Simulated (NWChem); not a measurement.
```csv
,SMILES,formula,geometry optimised at
A,O1C=NB(C1)F,C2H3BFNO,PBE0/def2-SVP
B,CO[SiH](F)F,CH4F2OSi,PBE-D3(BJ)/def2-SVP
C,[SiH3][Mg][Br],MgSiH3Br,PBE-D3(BJ)/def2-SVP
D,[Sc]([NH2])([NH2])[CH3],CH7N2Sc,PBE0/def2-SVP
```

### Question
Rank by vertical ionisation energy (ΔSCF), lowest first, as NWChem gives it at B3LYP/6-31G*. Flexible species stand in one conformer each, which need not be the lowest.

### Answer
D (8.46 eV), C (9.45 eV), A (10.22 eV), B (11.26 eV)
